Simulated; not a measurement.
Species: Pa26+. Configuration: [Kr] 4d10 4f14 5s2 5p3.

Calculated with a radial shooting solver on a logarithmic mesh with Libxc functionals: Dirac Kohn-Sham, PBE, spin-unpolarised, spherical densities, point nucleus; open shells are shared between the two j in proportion to 2j + 1; speed of light set to 205.554 atomic units (1.5 times the physical value, a model run).

Energy parts (hartree):
part                       energy
total                 -25612.7452
kinetic                27541.8498
electron-nucleus      -60910.1927
Hartree                 8172.4817
exchange-correlation    -416.8841

Orbitals (lengths in bohr, moments of r in powers of bohr; r(max) is where P^2 peaks):
orbital  occ.  eigenvalue (hartree)    r(max)  small-component weight
1s1/2       2             -3836.198  0.009902                5.10e-02
2s1/2       2             -703.4193   0.05539                1.17e-02
2p1/2       2             -680.3313   0.04171                1.17e-02
2p3/2       4             -631.4611   0.04528                1.10e-02
3s1/2       2             -194.6185    0.1522                4.04e-03
3p1/2       2             -183.6696    0.1420                4.02e-03
3p3/2       4             -172.5368    0.1490                3.81e-03
3d3/2       4             -153.3355    0.1155                3.77e-03
3d5/2       6             -150.5913    0.1176                3.70e-03
4s1/2       2             -66.20046    0.3340                1.46e-03
4p1/2       2             -61.19768    0.3303                1.42e-03
4p3/2       4             -58.28502    0.3438                1.34e-03
4d3/2       4             -49.50991    0.3311                1.26e-03
4d5/2       6             -48.85312    0.3353                1.24e-03
4f5/2       6             -36.99677    0.2842                1.10e-03
4f7/2       8             -36.81290    0.2860                1.09e-03
5s1/2       2             -30.55373    0.6657                5.63e-04
5p1/2       1             -28.44819    0.6795                5.36e-04
5p3/2       2             -27.56988    0.7022                5.15e-04

The highest occupied level is 5p3/2 at -750.21 eV. The density falls to 0.001 e/bohr^3 at r = 1.54 bohr.

Timing: the run behind this took 0.16 s on one thread (processor not recorded).
